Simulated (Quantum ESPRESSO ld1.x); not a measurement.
The numbers below are computed, except where a source is named.
Q: All-electron atom: the mendelevium ion Md81+ in [Ar] 3d2. Level of theory: Dirac Kohn-Sham, relativistic LDA (MacDonald-Vosko exchange, VWN5 correlation), spin-unpolarised, spherical densities, point nucleus; open shells fill j = l - 1/2 first (ld1.x of Quantum ESPRESSO 7.5).

Spin-orbit splittings of the eigenvalues, e(l+1/2) - e(l-1/2), with zeta = 2 splitting/(2l+1) and mean radii in bohr:

| shell | occ. | splitting (eV) | zeta (eV) | <r> j=l-1/2 | <r> j=l+1/2 |
|---|---|---|---|---|---|
| 2p | 6 | ? | ? | 0.03876 | 0.05001 |
| 3p | 6 | 1630 | 1087 | 0.1133 | 0.1308 |
| 3d | 2 | 330.6 | 132.3 | 0.1110 | 0.1160 |

Estimate the 2p splitting.

A: 6136 eV (zeta = 4091 eV).

The calculation behind this took 0.65 s of wall time on one thread of Intel Xeon at 2.6 GHz. The host was shared, so the time is rough.
